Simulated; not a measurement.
Reactions of `NC=C[CH2][AlH2]`.

Gas-phase electronic energies from the program, PBE0-D4/def2-TZVP geometries. CCSD(T)/CBS is the MP2 limit (def2-TZVPP, def2-QZVPP) plus CCSD(T) − MP2 in def2-TZVPP, frozen cores. This one scheme is used for every species, atoms too. Double bonds are as drawn, so ΔE can hold a change between cis and trans. Functionals use def2-TZVPP. No spin–orbit coupling; open shells (•) take unrestricted orbitals. Spin–orbit coupling would lower the free atoms: a little for Al, C. For Br outer-core shells are correlated without core-valence functions, so the limit isn't a true one: a few kJ/mol of doubt a bond, and 10 to 20 or more in all where bonds break to atoms. Scalar relativity is left out up to krypton. Each species was taken in one conformer, which may not be the lowest.

```
                                                           reaction  PBE0-D4 (kcal/mol)  PBE-D4 (kcal/mol)  ωB97X-V (kcal/mol)  r2SCAN-D4 (kcal/mol)
        `N/C=C/[CH2][AlH2]` + `C#CSC` → `CSC#[C][AlH2]` + `C/C=C/N`               -13.0              -12.5               -14.4                 -13.6
              `N/C=C/[CH2][AlH2]` + NH₃ → `N/C=C\N` + `[CH3][AlH2]`                 9.5                9.7                 7.2                  10.1
                    `N/C=C/[CH2][AlH2]` + H₂ → `C/C=C/N` + `[AlH3]`                 1.4                3.1                -1.6                   3.3
               `N/C=C/[CH2][AlH2]` + H₂O → `[OH][AlH2]` + `C/C=C/N`               -26.7              -25.9               -30.8                 -28.1
      `N/C=C/[CH2][AlH2]` + `C#CC#C` → `C#CC#[C][AlH2]` + `C/C=C/N`               -11.2              -10.5               -13.1                 -11.6
                           `N/C=C/[CH2][AlH2]` → `C=[N][AlH][CH2]C`               -13.3              -13.2               -17.2                 -14.3
                 `N/C=C/[CH2][AlH2]` + HBr → `N/C=C/CBr` + `[AlH3]`                15.7               15.4                13.9                  16.3
                       `N/C=C/[CH2][AlH2]` → Al• + 3 C• + 8 H• + N•              1143.4             1162.5              1139.8                1141.1
           `N/C=C/[CH2][AlH2]` + `NBO` → `OB[NH][AlH2]` + `C/C=C/N`               -14.0              -13.1               -17.1                 -14.4
`N/C=C/[CH2][AlH2]` + `OP[SiH3]` → `O[P]([AlH2])[SiH3]` + `C/C=C/N`                -7.0               -6.9                -6.9                  -5.6
```

Q: Give the CCSD(T)/CBS values in the same order. (Best estimate.)

A: the program gave: -15.3, 8.0, -0.8, -30.4, -14.0, -18.1, 14.1, 1135.0, -18.1, -7.9 kcal/mol.

Largest T1 diagnostic: 0.018, for Al•.

Wall times of runs on species here (2 to 13 atoms): PBE-D4/def2-TZVPP single point (20 runs), 0.1 to 4.7 s each; r2SCAN-D4/def2-TZVPP single point (20 runs), 0.2 to 9.5 s each; wB97X-V/def2-TZVPP single point (20 runs), 0.15 to 16 s each; PBE0-D4/def2-TZVP relaxation (20 runs), 0.15 to 71 s each; MP2/def2-QZVPP single point (11 runs), 12 to 38 s each; PBE0-D4/def2-TZVP vibrational analysis (19 runs), 0.15 s to 3.7 min each. They ran on 2 to 4 threads of various AMD EPYC, Arm Neoverse and Intel Xeon processors (where recorded). Some hosts were shared with other jobs. The program was a development build.
